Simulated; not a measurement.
Species: Bk62+. Configuration: [Ar] 3d10 4s2 4p5 (the NIST ground configuration). Method: scalar-relativistic Kohn-Sham, LDA (Slater exchange, VWN5 correlation), spin-polarised, spherical densities, finite nucleus; open shells are filled with parallel spins first (spin-orbit coupling, left out, can overturn this in heavy ions); Fermi nuclear charge, rms radius 5.82 fm (estimated from 0.836 A^(1/3) + 0.57 fm); computed with a radial shooting solver on a logarithmic mesh with Libxc functionals.

Normalised radial functions P(r) = r R(r), r in bohr:

r	4s down
0.001499	0.4880
0.002131	0.5758
0.003055	0.6534
0.004343	0.6916
0.006176	0.6527
0.008852	0.4801
0.01259	0.1377
0.0179	-0.3612
0.02565	-0.8688
0.03648	-1.0046
0.05186	-0.3982
0.07434	0.8400
0.1057	1.4595
0.1503	0.2251
0.2154	-1.8941
0.3063	-2.1385
0.4356	-0.8275
0.6243	-0.0936
0.8877	-0.0023

4s down: eigenvalue -4834.9 eV, 3 radial nodes at r = 0.0140, 0.0588, 0.156 bohr, <r> = 0.268 bohr, 90 % of the charge inside 0.379 bohr.

The calculation behind this took 0.16 s of wall time on one thread (processor not recorded).
